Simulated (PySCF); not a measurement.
Al2(mu-Br)2(H)4 (Al2Br2H4), SMILES [AlH2][Br].[AlH2][Br] (of the two monomers; the molecule is their bridged dimer), neutral, multiplicity 1. Atoms are numbered in the order given.

```xyz
8

Al     1.7086     0.0000     0.0128
Al    -1.7086     0.0000     0.0128
Br     0.0000     1.7878    -0.0059
H      2.4175     0.0000    -1.3962
H      2.3856     0.0000     1.4374
Br     0.0000    -1.7878    -0.0059
H     -2.4175     0.0000    -1.3962
H     -2.3856     0.0000     1.4374
```

Geometry optimised at PBE0-D3(BJ)/def2-SVP. The isomer is the one that the SMILES or the coordinates give; other isomers of the formula were not compared.

Method: PBE0/pcSseg-1 in PySCF.

GIAO shieldings, no solvent; atoms alike by connectivity are averaged. δ = σ(ref) − σ: ¹H against TMS (σ = 31.56 ppm), references at their B3LYP-D3(BJ)/def2-TZVP geometries, non-relativistic (without spin–orbit terms, shifts of atoms bonded to Cl or Br come out too high).

### Question
Estimate the chemical shifts. (The exact figures need the calculation; the answer reports its results.)

### Answer

| nucleus | atoms | count | δ (ppm) |
|---|---|---|---|
| ¹H | H4, H5, H7, H8 | 4 | 5.30 |
